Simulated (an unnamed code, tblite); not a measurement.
Removing and adding an electron: Cu(NH3)(SMe) (CH6CuNS). Total charge 0; singlet. Geometry: PBE0-D4/def2-SVP. The unnamed code, gas phase; energy differences of separate SCF runs; the oxidised species was run as a doublet alone; the reduced species was run as a doublet alone.

```xyz
10

Cu   -0.193   -0.827    0.153
N     0.863   -1.764    1.516
H     0.760   -1.348    2.443
H     1.861   -1.767    1.301
H     0.578   -2.741    1.600
S    -1.394    0.110   -1.345
C    -0.716    1.805   -1.395
H    -0.824    2.332   -0.434
H    -1.280    2.373   -2.151
H     0.345    1.827   -1.688
```

The xTB rows come from tblite.

| level | −HOMO (eV) | vertical IE (eV) | −LUMO (eV) | vertical EA (eV) | HOMO–LUMO gap (eV) | IE − EA (eV) | remarks |
| --- | --- | --- | --- | --- | --- | --- | --- |
| r2SCAN-D4/def2-TZVP | 3.95 | 6.90 | 0.91 | – | 3.04 | – | – |
| r2SCAN-D4/def2-TZVPD | 4.09 | – | 1.18 | -0.05 | 2.91 | – | HOMO above zero (-1 doublet) |
| PBE0-D4/def2-TZVP | 4.90 | 6.98 | 0.72 | – | 4.19 | – | – |
| PBE0-D4/def2-TZVPD | 5.04 | – | 1.07 | -0.06 | 3.97 | – | HOMO above zero (-1 doublet) |

Task: Estimate the rows for GFN1-xTB, GFN2-xTB, PBE-D4/def2-TZVP, PBE-D4/def2-TZVPD.

Result: 
| level | −HOMO (eV) | vertical IE (eV) | −LUMO (eV) | vertical EA (eV) | HOMO–LUMO gap (eV) | IE − EA (eV) | remarks |
| --- | --- | --- | --- | --- | --- | --- | --- |
| GFN1-xTB | 9.56 | 12.88 | 5.29 | 2.38 | 4.27 | 10.50 | – |
| GFN2-xTB | 8.16 | 11.70 | 3.61 | 0.88 | 4.55 | 10.82 | – |
| PBE-D4/def2-TZVP | 3.79 | 6.93 | 1.49 | – | 2.30 | – | – |
| PBE-D4/def2-TZVPD | 3.96 | – | 1.76 | 0.03 | 2.21 | – | HOMO above zero (-1 doublet) |

   A HOMO above zero means that the electron is unbound at that level or that self-interaction error raises the level; the energy of removing that electron tells which. Raw xTB energy differences between charge states are shifted by several eV; the methods need an empirical correction for them. A negative affinity means that the extra electron isn't bound; its size then hangs on the basis.

Timing: timed runs behind this (inputs of 10 atoms), wall time on Intel Xeon Platinum 8259CL. Of these: PBE-D4/def2-TZVPD single point in the unnamed code (2 runs), 2.1 to 4.5 s each on 4 threads; r2SCAN-D4/def2-TZVP single point in the unnamed code (2 runs), 2.7 to 4.6 s each on 4 threads; PBE0-D4/def2-TZVPD single point in the unnamed code (2 runs), 3 to 8.5 s each on 4 threads. The times give a sense of scale, and aren't a controlled comparison. The hosts were shared with other jobs. The unnamed code was a development build.
